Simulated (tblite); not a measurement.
Species: C8H15P.
Cartesian coordinates in Å at the GFN2-xTB level; atoms count from 1:
```xyz
24
C8H15P angstrom
C      3.166   -0.466   -1.651
C      1.849   -0.572   -1.652
C      0.964   -0.108   -0.549
C     -0.013   -1.186   -0.075
C     -1.166   -0.485    0.640
C     -2.301   -1.436    0.998
C     -1.624    0.618   -0.314
P     -0.111    1.352   -1.126
C      0.364    2.561    0.198
H      3.767   -0.802   -2.478
H      3.699   -0.034   -0.819
H      1.338   -1.006   -2.502
H      1.578    0.242    0.289
H     -0.405   -1.731   -0.937
H      0.492   -1.901    0.578
H     -0.783   -0.033    1.561
H     -1.952   -2.208    1.681
H     -2.689   -1.918    0.103
H     -3.115   -0.896    1.477
H     -2.248    0.188   -1.102
H     -2.203    1.397    0.182
H      0.267    2.133    1.194
H      1.393    2.875    0.032
H     -0.280    3.435    0.114
```

Computed values, GFN2-xTB/tblite, gas phase, harmonic and unscaled. Against measured fundamentals such values can be off by several per cent, at times by over 20. One conformer, not necessarily the lowest.

Harmonic wavenumbers (cm⁻¹): 58.4, 64.9, 120.2, 184.2, 203.2, 211.0, 226.3, 253.4, 303.3, 323.6, 390.3, 427.2, 457.5, 502.1, 611.9, 710.6, 719.1, 746.7, 799.2, 867.4, 885.4, 887.3, 898.7, 934.7, 947.6, 971.1, 1015.2, 1019.1, 1047.5, 1096.4, 1108.2, 1124.1, 1153.5, 1199.9, 1217.0, 1233.9, 1240.4, 1289.7, 1305.2, 1311.5, 1323.5, 1342.9, 1413.8, 1419.3, 1442.0, 1455.6, 1459.5, 1485.6, 1501.5, 1501.7, 1707.2, 2911.2, 2923.2, 2948.3, 2963.9, 2975.8, 2977.7, 2994.2, 3008.3, 3013.4, 3025.9, 3027.7, 3034.4, 3047.4, 3093.6, 3122.4.

A = 1830, B = 1062, C = 770.5 MHz; mass 142.091 u (most abundant isotopes); point group C1, symmetry number 1.

**Question.** What is the zero-point energy?

**Answer.** ½Σν̃ = 45593 cm⁻¹ = 545.42 kJ/mol.

**Question.** What is S at 400 K and 1 bar for an ideal gas of classical rigid rotors and harmonic oscillators?

**Answer.** Translation 176.78, rotation 128.15, vibration 181.83: S = 486.8 J/(mol K).

**Question.** And Cp and H(400 K) − H(0)?

**Answer.** Cp = 235.50 J/(mol K), of which vibrations give 202.24 (their classical limit is 66 R = 548.8); H(400 K) − H(0) = 52.60 kJ/mol without the zero-point energy, 39.29 from vibrations.

**Question.** How do the functions run with temperature in this model?

**Answer.** 
| T (K) | S (J/(mol K)) | Cp (J/(mol K)) | H − H(0) (kJ/mol) | G − H(0) (kJ/mol) | ln q(vib) |
| --- | --- | --- | --- | --- | --- |
| 50 | 246.8 | 53.2 | 2.04 | -10.30 | 0.42 |
| 100 | 292.5 | 81.7 | 5.42 | -23.83 | 1.53 |
| 298.15 | 425.8 | 181.5 | 31.33 | -95.62 | 7.07 |
| 373.15 | 470.9 | 221.7 | 46.46 | -129.25 | 9.26 |
| 500 | 544.5 | 282.1 | 78.54 | -193.69 | 13.02 |
| 750 | 676.3 | 367.9 | 160.58 | -346.68 | 20.41 |
| 1000 | 790.5 | 424.7 | 260.11 | -530.37 | 27.45 |

q(vib) and H(0) count from the zero-point level.

**Question.** Blend soft modes into free rotors: weight 1/[1 + (100 cm⁻¹/ν̃)⁴] for the oscillator and the rest for a rotor with moment μB/(μ + B), μ = h/(8π²ν), B = 10⁻⁴⁴ kg m². What vibrational entropy results?

**Answer.** 170.78 J/(mol K) in place of 181.83, which changes −T·S at 400 K by +4.42 kJ/mol.

**Question.** Which modes carry the vibrational entropy at 400 K?

**Answer.** 58.4 cm⁻¹: 21.30; 64.9 cm⁻¹: 20.43; 120.2 cm⁻¹: 15.35; 184.2 cm⁻¹: 11.89; 203.2 cm⁻¹: 11.10; 211.0 cm⁻¹: 10.80 J/(mol K); the other 60 give 90.95 together.

**Question.** What must be added to the electronic energy to get the Gibbs energy at 400 K and 1 bar?

**Answer.** ZPE + [H(400 K) − H(0)] − T·S = 545.42 + 52.60 − 194.70 = 403.32 kJ/mol.

Hindered rotation and anharmonicity are outside this model. Other conformers, if any are populated, would add a mixing term that is left out. The structure is chiral; the term R ln 2 for an equal mix with its mirror image is left out.

On AMD EPYC, one thread, shared host with 64 logical CPUs at a one-minute load of 50, this took 3.5 s of wall time. This covers the Hessian and the dipole derivatives.
